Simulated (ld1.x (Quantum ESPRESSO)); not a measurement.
**promethium (Pm): PAW pseudisation with PBE, scalar-relativistic reference atom.**

* Element: promethium
* Generator: ld1.x (Quantum ESPRESSO) 7.5
* Type: PAW
* Functional: PBE
* Relativity: scalar-relativistic
* Frozen core: [Kr] 4d10
* Valence charge: 15
* Reference configuration: 4f5 5s2 5p6 5d0 6s2 6p0
* Partial waves: 5s (bound): rcut 1.85, rcutus 2.00 bohr; 6s (bound): rcut 1.85, rcutus 2.00 bohr; 5p (bound): rcut 2.75, rcutus 3.50 bohr; 6p (bound, empty): rcut 2.75, rcutus 3.50 bohr; 5d (bound, empty): rcut 3.65, rcutus 4.15 bohr; 5d channel at 2.9 Ry: rcut 3.65, rcutus 4.15 bohr; 4f (bound): rcut 1.35, rcutus 1.80 bohr; 4f channel at 4.35 Ry: rcut 1.35, rcutus 1.80 bohr
* Local potential: all-electron potential smoothed inside 1.85 bohr (lloc = -1)
* Core correction: Bessel-smoothed model core inside 1.60 bohr
* Augmentation charge: PSQ, inside the norm-conserving radii

All-electron outer shells of the reference configuration (PBE, scalar-relativistic, ld1.x):

```
shell  level (eV)  outermost node (bohr)  outermost maximum (bohr)
   4p     -236.70                   0.31                      0.58
   4d     -122.76                   0.29                      0.60
   5s      -41.87                   0.70                      1.29
   5p      -22.67                   0.75                      1.46
   6s       -3.54                   1.74                      3.72
   4f       -2.15                      –                      0.64
   5d       -1.80                   0.86                      2.20
   6p       -1.22                   2.10                      5.02
```

Results:

| Property | Result |
| --- | --- |
| Configuration tests | test run stopped at test 3 of 7 (negative rho) |
| Lowest eigenvalue of the overlap operator | -0.78 (p channel); it is negative, so in a basis up to 400 Ry S is not positive definite and the file is unfit for use |
| Density cutoff estimated by the generator | 307 Ry |

The ghost test of this file was not conclusive. Its overlap operator is not positive definite in a basis up to 400 Ry (lowest eigenvalue p -0.78), so the file is unfit for use: the generalised eigenproblem breaks down once the basis is large enough, and its test numbers describe a broken file.

Generation and tests took about 2.6 s on one core of a shared server CPU.
